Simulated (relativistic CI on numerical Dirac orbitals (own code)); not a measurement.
Method of calculation: Dirac-Coulomb-Breit CI, separate exchange-only KLI orbitals for each configuration, QED by a radiative potential, unscaled Slater integrals (own radial code, finite nucleus).

The strongest absorption lines from the ground level of an ion, among the configurations computed and to levels below about 118 eV (vacuum wavelength in nm, gf): 10.584 (0.069), 11.158 (0.043), 11.551 (0.3), 11.663 (0.059), 11.865 (0.051), 12.113 (0.057), 12.183 (0.19), 12.327 (0.2).

(1) Which ion is it?
A. Th19+
B. Ra15+
C. Th17+
D. Rn13+

## Answers

(1) C. Th17+ has 73 electrons and the ground level 5s²5p⁶5d⁵ ⁴P5/2; the strongest line goes to 5s²5p⁶5d⁴5f ⁴G°7/2. The pattern of lines fixes the number of electrons, and along that sequence the line energies rise steadily with the charge (about as its square where n changes within one kind of shell, about linearly where n is kept but much faster in heavy ions where fine structure, which grows about as Z⁴, sets the gap, and irregularly where shells cross), which fixes Z. Configurations outside the model, such as inner-shell arrays, can give stronger lines. At this charge energies of transitions that change n are usually good to better than 1 %, and those within a shell (Δn = 0) to a few per cent. Terms inside the open d or f shell come out 10 to 20 % too wide with unscaled integrals.

LS names give the leading component of a level, which can be under half, so a name can repeat, a term be missing and a line seem to break the LS rules.

Cost: the calculation behind this needed 1.7 s of wall time on one thread of Arm Neoverse V2. The host was shared with other jobs.
